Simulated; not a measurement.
Method: frozen-core CCSD(T)/cc-pVTZ // PBE0-D4/def2-SVP.

Input:
```yaml
crystal:
  periodic: [false, false, false]
  atoms:
    - { symbol: N, position_ang: [-0.855879, -0.011179, -0.586034] }
    - { symbol: C, position_ang: [0.045294, -0.932502, -0.829654] }
    - { symbol: S, position_ang: [1.66689, -0.540544, -0.553981] }
    - { symbol: H, position_ang: [-1.836853, -0.220447, -0.743319] }
    - { symbol: H, position_ang: [-0.65943, 0.936274, -0.238363] }
    - { symbol: H, position_ang: [1.639966, 0.76839, -0.09886] }
basis:
  gaussian: { orbitals: cc-pVTZ }
correlation:
  method: ccsd_t
```

Output:

```
Functional definition: HF
782 factors; integrals over basis functions are off by at most 1.9e-3 eV
mean field evaluation 1: about -13374.7218 eV, gradient 2.6e1 eV
mean field evaluation 2: about -13374.7292 eV, gradient 2.6e1 eV
mean field evaluation 4: about -13376.6472 eV, gradient 3.5e0 eV
mean field evaluation 8: about -13376.7177 eV, gradient 1.1e-1 eV
mean field evaluation 16: about -13376.7034 eV, gradient 8.9e-1 eV
mean field -13376.71777390 eV, -491.5853111260 hartree, gradient 6.1e-6 eV, S^2 0.000000; 0 other end points of the search recorded, 0 dependent functions left out
7 core orbitals not correlated
reference -13376.71777390 eV, -491.5853111260 hartree; 9, 9 occupied and 120, 120 virtual orbitals, 782 factors
second order -14.52376927 eV of doubles, -0.00000000 eV of singles
cycle   1  -14.88039402 eV  change   -3.6e-1 eV  update   9.4e-2
cycle   2  -15.28608316 eV  change   -4.1e-1 eV  update   2.9e-2
cycle   3  -15.38046569 eV  change   -9.4e-2 eV  update   1.8e-2
cycle   4  -15.36840275 eV  change    1.2e-2 eV  update   5.6e-3
cycle   5  -15.36816069 eV  change    2.4e-4 eV  update   2.4e-3
cycle   6  -15.36799495 eV  change    1.7e-4 eV  update   7.5e-4
cycle   7  -15.36775425 eV  change    2.4e-4 eV  update   2.9e-4
cycle   8  -15.36782467 eV  change   -7.0e-5 eV  update   1.1e-4
cycle   9  -15.36784376 eV  change   -1.9e-5 eV  update   4.9e-5
cycle  10  -15.36781729 eV  change    2.6e-5 eV  update   1.6e-5
cycle  11  -15.36783297 eV  change   -1.6e-5 eV  update   7.0e-6
perturbative correction -0.72315118 eV, -0.0265753157 hartree
Total energy: -13392.80875805 eV, -492.1766438865 hartree
```

Cost: roughly 18 core-seconds.
